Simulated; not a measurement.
Reactions of BH7SeSi2, SMILES `B[Se][SiH2][SiH3]`.

Calculated with an electronic-structure code (gas phase, PBE0-D4/def2-TZVP geometries, no zero-point term in ΔE). CCSD(T)/CBS is the MP2 limit (def2-TZVPP, def2-QZVPP) plus CCSD(T) − MP2 in def2-TZVPP, frozen cores. This one scheme is used for every species. For Se outer-core shells are correlated without core-valence functions, which leaves a few kJ/mol of doubt a bond. Scalar relativity is left out up to krypton. Each species was taken in one conformer, which may not be the lowest.

Task: Order these by ΔE at CCSD(T)/CBS, lowest first. (An estimate is asked.)
A. `B[Se][SiH2][SiH3]` + `[SiH3]Cl` → `B[Se][SiH2]Cl` + `[SiH3][SiH3]`
B. `B[Se][SiH2][SiH3]` + `C[SiH](N)Cl` → `BN[SiH](C)Cl` + `[SiH3][SiH2][SeH]`
C. `B[Se][SiH2][SiH3]` + BH₃ → `B[SiH2][SiH3]` + `B[SeH]`
D. `B[Se][SiH2][SiH3]` + `F[C@H]1[SiH2][C@@H]1F` → `B[SiH]1[C@@H](F)[C@@H]1F` + `[SiH3][SiH2][SeH]`
E. `B[Se][SiH2][SiH3]` + SiH₄ → `[SiH3][SiH2][SiH3]` + `B[SeH]`
F. `B[Se][SiH2][SiH3]` + NH₃ → `BN` + `[SiH3][SiH2][SeH]`
G. `B[Se][SiH2][SiH3]` + `BN` → `BN[SiH2][SiH3]` + `B[SeH]`
H. `B[Se][SiH2][SiH3]` + `OCF` → `FCO[SiH2][SiH3]` + `B[SeH]`

Result: F (-52.2 kJ/mol), B (-43.4 kJ/mol), H (-13.1 kJ/mol), A (+0.2 kJ/mol), G (+27.5 kJ/mol), E (+52.7 kJ/mol), C (+68.6 kJ/mol), D (+90.4 kJ/mol).

Largest T1 diagnostic: 0.016, for `B[SiH]1[C@@H](F)[C@@H]1F`.

Wall times of runs on species here (4 to 12 atoms): PBE0-D4/def2-TZVPP single point (19 runs), 0.45 to 4.7 s each on 2 to 4 threads; PBE0-D4/def2-TZVP vibrational analysis (15 runs), 3.5 s to 3.2 min each on 2 to 4 threads, plus one NVIDIA H100 GPU for one of the runs. They ran on various AMD EPYC, Arm Neoverse and Intel Xeon processors (where recorded). Some hosts and some GPUs were shared, so the times are rough. The program was a development build.
